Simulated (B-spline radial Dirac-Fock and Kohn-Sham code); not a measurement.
# Subshell cross sections of Th⁺, photon energy 94.4 eV

System: Th⁺, [Rn] 6d1 7s2.

Level of theory: independent-particle photoionisation in a Dirac-Hartree-Slater potential with a Latter tail, all multipoles, thresholds from Dirac-Fock ΔSCF; a radial B-spline solver. The asymmetry parameter β is from the dipole term alone. Kinetic energies are from the vacuum level. Open shells are spread statistically over j, without multiplet splitting.

| subshell | electrons | binding (eV) | kinetic (eV) | σ (kb) | β |
| --- | --- | --- | --- | --- | --- |
| 6s | 2 | 61.77 | 32.63 | 70.5 | -0.50 |
| 6p1/2 | 2 | 41.37 | 53.03 | 294 | 1.47 |
| 6p3/2 | 4 | 33.07 | 61.33 | 280 | 0.26 |
| 6d3/2 | 0.4 | 12.49 | 81.91 | 21.9 | 1.87 |
| 6d5/2 | 0.6 | 12.08 | 82.32 | 26.1 | 2.00 |
| 7s | 2 | 11.32 | 83.08 | 14.5 | 0.46 |

Branching ratios of the spin-orbit partners (statistical value in brackets): 6p 0.95 (2.00), 6d 1.19 (1.50).

At such low photon energies correlation between channels can change these cross sections by tens of per cent.

Run: 7.0 s of CPU time on 1 thread of Intel(R) Xeon(R) Platinum 8559C (shared host), peak memory 0.50 GiB.

Values without a named source are computed, but for edge energies of neutral atoms, which are taken from tables.
